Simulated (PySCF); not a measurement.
# Computed structure and properties of [HfO(CH3)3]−

System: [HfO(CH3)3]− (singlet); start: displaced along the imaginary mode (C1). Method: PySCF 2.14.0, RKS TPSS, Hf def2-SVP with ECP60, O def2-SVP, C def2-SVP, H def2-SVP; non-relativistic Hamiltonian with scalar-relativistic core potentials where named; density fitting; no spin-orbit coupling.

Input of the relaxation:

```python
mol = gto.M(atom='''
Hf     0.01247     0.01354     0.01629
O      1.08626     1.07423     1.02681
C     -1.31301    -1.31690     1.40118
H     -0.95237    -2.40136     1.35909
H     -1.33562    -1.02452     2.49500
H     -2.39706    -1.33544     1.03778
C      1.37336    -1.32442    -1.32121
H      2.03217    -0.72870    -1.99237
H      2.05823    -1.97372    -0.73061
H      0.79246    -2.00861    -1.98395
C     -1.31771     1.38779    -1.31534
H     -1.99311     0.81197    -1.99131
H     -1.97682     2.05765    -0.71797
H     -0.72355     2.06254    -1.97164''',
    basis={'Hf': 'def2-SVP', 'O': 'def2-SVP', 'C': 'def2-SVP', 'H': 'def2-SVP'},
    ecp={'Hf': 'def2-SVP'},
    charge=-1, spin=0)
mf = dft.RKS(mol, xc='TPSS')
mf.grids.atom_grid = (50, 194)
mf = mf.density_fit()  # fitting sets: Hf def2-universal-JKFIT, O def2-universal-JKFIT, C def2-universal-JKFIT, H def2-universal-JKFIT
mf.conv_tol = 1e-08; mf.max_cycle = 55
mf.kernel(dm0)  # dm0: converged density of the start geometry
# quasi-Newton relaxation in Cartesian coordinates to a largest gradient under 0.00045 Eh/bohr, steps kept in the point group
```

Run from Python with OMP_NUM_THREADS=4; the lines above give its settings. Where DIIS fails, smearing, a level shift and second-order steps follow.
It took 3.3 min on 4 threads of Intel(R) Xeon(R) Platinum 8559C (Emerald Rapids), on a shared host, from the converged density of the start.

Course of the relaxation:

```json
{"step": "0", "energy above end (eV)": "0.0409", "largest force component within the symmetry (eV/Å)": "0.717"}
{"step": "1", "energy above end (eV)": "0.0103", "largest force component within the symmetry (eV/Å)": "0.052"}
{"step": "2", "energy above end (eV)": "0.0100", "largest force component within the symmetry (eV/Å)": "0.013"}
{"step": "3", "energy above end (eV)": "0.0098", "largest force component within the symmetry (eV/Å)": "0.024"}
{"step": "4", "energy above end (eV)": "0.0097", "largest force component within the symmetry (eV/Å)": "0.031"}
{"step": "5", "energy above end (eV)": "0.0095", "largest force component within the symmetry (eV/Å)": "0.033"}
{"step": "6", "energy above end (eV)": "0.0095", "largest force component within the symmetry (eV/Å)": "0.049"}
{"step": "7", "energy above end (eV)": "0.0093", "largest force component within the symmetry (eV/Å)": "0.056"}
{"step": "28", "energy above end (eV)": "0.0005", "largest force component within the symmetry (eV/Å)": "0.028"}
{"step": "29", "energy above end (eV)": "0.0004", "largest force component within the symmetry (eV/Å)": "0.022"}
{"step": "30", "energy above end (eV)": "0.0003", "largest force component within the symmetry (eV/Å)": "0.026"}
{"step": "31", "energy above end (eV)": "0.0003", "largest force component within the symmetry (eV/Å)": "0.047"}
{"step": "32", "energy above end (eV)": "0.0001", "largest force component within the symmetry (eV/Å)": "0.034"}
{"step": "33", "energy above end (eV)": "0.0000", "largest force component within the symmetry (eV/Å)": "0.012"}
```
(The steps between are left out.)

Relaxed geometry (nearly C3):

```xyz
14

Hf    0.0251   -0.0242    0.0009
O     1.1446    0.9571    1.0426
C    -1.3151   -1.3283    1.3959
H    -0.7218   -2.0713    1.9767
H    -1.8647   -0.7286    2.1559
H    -2.0879   -1.9139    0.8448
C     1.3201   -1.3633   -1.4005
H     1.9234   -0.7543   -2.1117
H     2.0559   -1.9874   -0.8461
H     0.7227   -2.0671   -2.0264
C    -1.2815    1.4380   -1.2594
H    -1.9124    0.9203   -2.0197
H    -1.9834    2.0265   -0.6259
H    -0.6793    2.1905   -1.8153
```

| contact | Å |
| --- | --- |
| Hf1–O2 (O) | 1.817 |
| Hf1–C3 (CH3) | 2.333 |
| Hf1–C7 (CH3) | 2.331 |
| Hf1–C11 (CH3) | 2.331 |

On the finer grid (75, 302):

```
HOMO                                                          : -1.01 eV
LUMO                                                          : 3.87 eV
Dipole about the centre of mass                               : 2.76 D
Set of Mulliken populations of Hf1 outside the core potential : s 2.50, p 6.30, d 2.14, f 0.10
D3(BJ) dispersion energy (not in the energies)                : -0.319 eV
```

| atom | Mulliken (e) | Löwdin (e) | spin (e) |
| --- | --- | --- | --- |
| Hf1 | 0.96 | 0.19 | 0.00 |
| O2 | -0.46 | -0.28 | 0.00 |
| C3 | -0.50 | -0.37 | 0.00 |
| H4 | 0.00 | 0.03 | 0.00 |
| H5 | 0.01 | 0.03 | 0.00 |
| H6 | -0.01 | 0.01 | 0.00 |
| C7 | -0.50 | -0.37 | 0.00 |
| H8 | 0.01 | 0.03 | 0.00 |
| H9 | 0.01 | 0.03 | 0.00 |
| H10 | -0.01 | 0.01 | 0.00 |
| C11 | -0.50 | -0.37 | 0.00 |
| H12 | -0.01 | 0.01 | 0.00 |
| H13 | 0.00 | 0.03 | 0.00 |
| H14 | 0.01 | 0.03 | 0.00 |

No frequency check is given for this geometry.

Rigid scan of O along the line from its metal:

```json
{"distance to O2 (Å)": "1.52", "energy (eV)": "2.813"}
{"distance to O2 (Å)": "1.62", "energy (eV)": "1.055"}
{"distance to O2 (Å)": "1.72", "energy (eV)": "0.225"}
{"distance to O2 (Å)": "1.82", "energy (eV)": "0.000"}
{"distance to O2 (Å)": "1.92", "energy (eV)": "0.161"}
{"distance to O2 (Å)": "2.02", "energy (eV)": "0.558"}
{"distance to O2 (Å)": "2.12", "energy (eV)": "1.093"}
{"distance to O2 (Å)": "2.27", "energy (eV)": "2.012"}
```

Taking off one CH3 (charge -1, singlet; the rest: singlet) in vacuum, both parts rigid, costs 5.41 eV; the small basis without counterpoise inflates it.

Rigid scan of CH3 along the line from its metal:

(distance to C3 (Å), energy (eV)): (2.03, 0.598), (2.13, 0.230), (2.23, 0.050), (2.33, 0.000), (2.43, 0.040), (2.53, 0.139), (2.73, 0.440), (3.03, 0.979), (3.43, 1.657), (3.93, 2.324)

One start shape was tried, so this needn't be the lowest isomer.
